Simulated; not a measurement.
Input (B3LYP/def2-TZVPD):

Input:
```yaml
crystal:
  periodic: [false, false, false]
  atoms:
    - {symbol: F, position_ang: [-0.00000000, -0.00000000, -1.72816969]}
    - {symbol: F, position_ang: [0.00000000, 0.00000000, 0.00000000]}
    - {symbol: F, position_ang: [0.00000000, 0.00000000, 1.72816969]}
basis:
  gaussian:
    orbitals: def2-TZVPD
hamiltonian:
  xc: {name: B3LYP}
total_charge: -1
magnetization: {spin_polarized: true, initial_magnetization: 2}
```

End of the output:

```
integrals: 0.03 GiB planned
591 factors; their error is unknown
mean field: 0.38 GiB planned
mean field evaluation 1: about -8144.6841 eV, gradient 3.5e1 eV
mean field evaluation 2: about -8130.9716 eV, gradient 7.9e1 eV
mean field evaluation 4: about -8149.0116 eV, gradient 8.8e0 eV
mean field evaluation 8: about -8149.2569 eV, gradient 4.7e-1 eV
mean field evaluation 16: about -8149.2832 eV, gradient 2.2e-5 eV
mean field evaluation 32: about -8149.5668 eV, gradient 2.5e-5 eV
mean field evaluation 64: about -8149.5644 eV, gradient 4.3e-1 eV
mean field -8149.56675428 eV, -299.4910542452 hartree, gradient 6.4e-6 eV, S^2 2.008530; 9 other end points of the search recorded, 0 dependent functions left out
reference -8149.56697917 eV, -299.4910625098 hartree; 15, 13 occupied and 105, 107 virtual orbitals, 591 factors
Total energy: -8149.56697917 eV, -299.4910625098 hartree
```

This state (charge -1, triplet) is run at the relaxed geometry of the species with charge -1 and multiplicity 1, and is a spin state other than that species' own.
